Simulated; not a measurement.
The platinum ion Pt2+, configuration [Xe] 4f14 5d8. Method: scalar-relativistic Kohn-Sham, PBE, spin-polarised, spherical densities, point nucleus; open shells are filled with parallel spins first (spin-orbit coupling, left out, can overturn this in heavy ions); computed with a radial shooting solver on a logarithmic mesh with Libxc functionals.

Normalised radial functions P(r) = r R(r), r in bohr:

```
   r/bohr * 5d up (the largest magnitude, 0.859, reaches the edge; | marks zero)
 0.001511                             *
 0.002016                             *
 0.002689                             *
 0.003586                             *
 0.004783                             *
 0.006328                             *
  0.00844                             *
  0.01126                             *
  0.01501                             *
  0.02003                             |*
  0.02671                             |*
  0.03534                             | *
  0.04714                             |   *
  0.06287                             |     *
  0.08385                             |       *
   0.1118                             |        *
    0.148                             |     *
   0.1974                             *
   0.2632                    *        |
   0.3511                *            |
   0.4683                    *        |
   0.6196                             |   *
   0.8264                             |                  *
    1.102                             |                          *
     1.47                             |                         *
    1.961                             |                   *
    2.594                             |          *
     3.46                             |    *
    4.615                             |*
```

5d up: eigenvalue -26.496 eV, 2 radial nodes at r = 0.196, 0.573 bohr, <r> = 1.55 bohr, 90 % of the charge inside 2.38 bohr.

Run time: the run behind this took 0.29 s (wall time) on one thread (processor not recorded).
